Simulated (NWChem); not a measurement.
```csv
,SMILES,formula,geometry optimised at
A,O[Si](O)(O)F,SiH3O3F,PBE0/def2-SVP
B,[F][Sn]([F])([F])[Cl],SnClF3,PBE0/def2-SVP
C,[F][Sn]([F])([F])[Br],SnBrF3,PBE0/def2-SVP
D,O[Si](O)(Cl)O,SiH3O3Cl,PBE0/def2-SVP
```

Problem. Rank by vertical ionisation energy (ΔSCF), lowest first, as NWChem gives it at B3LYP/def2-SVP; def2 core potentials past Kr. Flexible species stand in one conformer each, which need not be the lowest.

Solution. D (11.14 eV), A (11.79 eV), C (12.34 eV), B (13.02 eV)
